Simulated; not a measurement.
Fractional charge and spin in the 6d shell of hassium: the spin-up occupation runs from 3 to 4 and the spin-down occupation from 0 to 1; the fullest corner is Hs2+, [Rn] 5f14 7s(up 0.5, down 0.5) 6d(up 4, down 1). Method: scalar-relativistic Kohn-Sham, PBE, spin-polarised, spherical densities, finite nucleus; Fermi nuclear charge, rms radius of each element as measured or else 0.836 A^(1/3) + 0.57 fm; computed with a radial shooting solver on a logarithmic mesh with Libxc functionals. Energy (eV) minus the two flat planes that join the four corners (they meet along the diagonal where the two added fractions sum to one electron); zero is where a piecewise linear energy would lie.

| down \ up | 3 | 3.25 | 3.5 | 3.75 | 4 |
|---|---|---|---|---|---|
| 0 | 0.000 | -1.101 | -1.462 | -1.091 | 0.000 |
| 0.25 | -1.064 | -1.390 | -0.987 | 0.134 | -0.984 |
| 0.5 | -1.412 | -0.975 | 0.179 | -0.909 | -1.304 |
| 0.75 | -1.054 | 0.134 | -0.921 | -1.286 | -0.971 |
| 1 | 0.000 | -1.021 | -1.353 | -1.008 | 0.000 |

Corners above the fullest one (they belong to Hs3+ and the next ion): (up 4, down 0) 27.053 eV, (up 3, down 1) 29.183 eV, (up 3, down 0) 68.021 eV. With half an added electron in each spin the energy lies 0.179 eV from the planes, and with half an added electron in spin up alone -1.462 eV. The planes are only a guide here: the flat-plane condition holds for ground states with one frontier orbital, while this shell is degenerate and averaged over m.

Cost: 25 timed runs behind this took 0.34 to 0.36 s of wall time each (median 0.36 s), on one thread (processor not recorded).
